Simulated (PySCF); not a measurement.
## NQR parameters of AuCl3(PMe3) (SMILES C[P](C)(C)->[Au]([Cl])([Cl])[Cl])

Bonds: Au1-Cl2, Au1-Cl3, Au1-Cl4, Au1-P5, P5-C6, P5-C7, P5-C8. C6 carries H9, H10, H11; C7 carries H12, H13, H14; C8 carries H15, H16, H17.

[PySCF integrals, density fitting: field gradients with picture change; PBE0/pcSseg-1 (x2c-TZVPall-2c with s functions decontracted on Au), two-component X2C with spin–orbit coupling (screened-nuclear two-electron part), no solvent, finite nuclei, PBE0-D3(BJ)/def2-SVP geometry]

Quadrupole moments (barn): 197Au 0.547, 35Cl -0.08165. Density functionals give field gradients at transition metals only roughly, most of all for d10 centres.

Problem. Give Vzz, the asymmetry η and eQq/h.

Solution. 
```csv
nucleus,atoms,Vzz (au),η,eQq/h (MHz)
197Au,Au1,-2.198,0.85,-282.4
35Cl,Cl2/Cl4,3.329,0.10,-63.9
35Cl,Cl3,3.153,0.16,-60.5
```

Problem. Where would the pure NQR of 197Au at Au1 lie?

Solution. I = 3/2: ν = ½|eQq/h|(1 + η²/3)^½ = 157 MHz, an estimate for the free molecule; solids mostly lie some per cent lower.

Problem. What do the heavy atoms' gradients become without picture change?

Solution. 
```tsv
atoms	with picture change	without
Au1	-2.198	4.021
```

Vzz in au. Without picture change the untransformed operator acts on decoupled orbitals, whose amplitude near the nucleus is too large.

Cost: the PySCF run behind this (17 atoms in its input) took 19 min of wall time on one thread of Arm Neoverse V2, with a peak memory of 2.6 GiB. The host was shared with other jobs.
